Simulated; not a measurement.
Results at the PBE0-D4/def2-TZVP geometry: LUMO energy (ωB97M-V/def2-TZVPP) 2.32 eV; size of the dipole moment (PBE/def2-TZVPP) 2.60 D; size of the dipole moment (B3LYP/def2-TZVPP) 2.67 D.

**Question.** Which molecule gave them?
A. `FC[S][AlH2]`
B. `CC1CC1=N`
C. `N[CH]1[CH2][Al]1[F]`
D. `CC1=NC1C`

**Answer.** D. The others give `CC1CC1=N`: 1.88, 2.42, 2.52; `N[CH]1[CH2][Al]1[F]`: 0.61, 1.74, 1.57; `FC[S][AlH2]`: 0.77, 2.30, 2.32.

B3LYP here is the variant with VWN-RPA as its local correlation; programs differ in this.

Wall time of a run on species here: PBE0-D4/def2-TZVP vibrational analysis, 44 s. It ran on 2 threads of AMD EPYC 9R45. Shared host; development build.
